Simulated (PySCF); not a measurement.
Ranking problems on computed properties.

Each SMILES stands for a single optimised conformer of the isolated species, non-relativistic unless stated. Electronic properties by PySCF.

Dipoles, sizes and rotational constants follow the conformer. The torsions of the flexible species, by atom-mapped SMILES:
- `[OH:1][C:2]1=[C:3]([OH:4])[CH2:5][CH:6][C:7]([Cl:8])=[CH:9]1`: H–O1–C2–C3 180°, H–O4–C3–C2 180°
- `[H]/[C:1]=[C:2](\[Cl:3])[C@@H:4]1[O:5][C@H:6]([CH3:7])[C:8]1=[O:9]`: C1–C2–C4–O5 7°
- `[O:1]=[CH:2][O:3][C@@H:4]1[CH:5]=[CH:6][C:7]1[CH2:8][Cl:9]`: O1–C2–O3–C4 1°, C2–O3–C4–C5 180°, C6–C7–C8–Cl9 -86°
- `[CH3:1][C:2]#[C:3][P:4]([CH3:5])[C:6]([F:7])([F:8])[F:9]`: C3–P4–C6–F7 71°
- `[OH:1][C:2]1=[C:3]([OH:4])[S:5][C:6]([F:7])[CH-:8]1`: H–O1–C2–C3 -9°, H–O4–C3–C2 -167°
- `[CH3:1][C:2](=[O+:3])[NH:4][CH:5]1[CH2:6][CH2:7]1`: C1–C2–N4–C5 -169°, C2–N4–C5–C6 -164°
- `[H]/[N:1]=[C:2]/[c:3]1[n:4][cH:5][cH:6][nH:7]1`: N1–C2–C3–N4 96°

The conformers of `[NH2+][C@H]1CCC(=O)C1` [charge +1 and doublet state] aren't listed.

Question: Rank by isotropic g value, highest first (unrestricted B3LYP/pcH-1, mean-field spin–orbit at GFN2-xTB geometries).
A. `[NH2+][C@H]1CCC(=O)C1` [radical]
B. `[H]/[C]=C(\Cl)[C@@H]1O[C@H](C)C1=O` [radical]
C. `O=CO[C@@H]1C=C[C]1CCl` [radical]
D. `OC1=C(O)C[CH]C(Cl)=C1` [radical]

Answer: A (2.00357), D (2.00267), C (2.00252), B (2.00169).

Question: Give the two extremes of that set as shifts from the free-electron value 2.002319.

Answer: `[H]/[C]=C(\Cl)[C@@H]1O[C@H](C)C1=O` [doublet state]: -630 ppm; `[NH2+][C@H]1CCC(=O)C1` [charge +1 and doublet state]: +1250 ppm.

Question: Rank by smallest rotational constant, lowest first (GFN2-xTB).
A. `[H]/N=[C]/c1ncc[nH]1` [radical]
B. `C(=[O+])(NC1CC1)C` [radical]
C. `CC#CP(C)C(F)(F)F`
D. `OC1=C(O)S[C](F)[CH-]1` [radical]
E. `[H]/[C]=C(\Cl)[C@@H]1O[C@H](C)C1=O` [radical]
F. `OC1=C(O)C[CH]C(Cl)=C1` [radical]
G. `[CH+]([CH2])C` [radical]

Answer: F (0.671 GHz), C (0.760 GHz), E (0.840 GHz), D (0.979 GHz), B (1.341 GHz), A (1.649 GHz), G (8.188 GHz).

Time and hardware: 9 timed runs behind this (inputs of 9 to 16 atoms) needed 6.9 s to 2.2 min of wall time each (median 69 s), on one thread of various AMD EPYC and Arm Neoverse processors. The hosts were shared, so the times are rough.
